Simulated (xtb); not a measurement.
xtb input (GFN2-xTB):

```bash
xtb mol.xyz --gfn 2 --ohess tight --chrg -1 --uhf 0
```
mol.xyz:
```
3

B      1.17912354     0.00947310     0.00267530
N     -0.10561709    -0.02653424    -0.03496761
H     -1.09950926     0.02407204    -0.02993923
```

End of the output:

```
optimized geometry written to: xtbopt.xyz

           -------------------------------------------------
          | TOTAL ENERGY               -4.675342727181 Eh   |
          | TOTAL ENTHALPY             -4.659467658846 Eh   |
          | TOTAL FREE ENERGY          -4.683380499888 Eh   |
          | GRADIENT NORM               0.000020683503 Eh/α |
          | HOMO-LUMO GAP               4.440691818286 eV   |
           -------------------------------------------------

------------------------------------------------------------------------
------------------------------------------------------------------------
 total:
 SCF:
 ANC optimizer:
 analytical hessian:
```
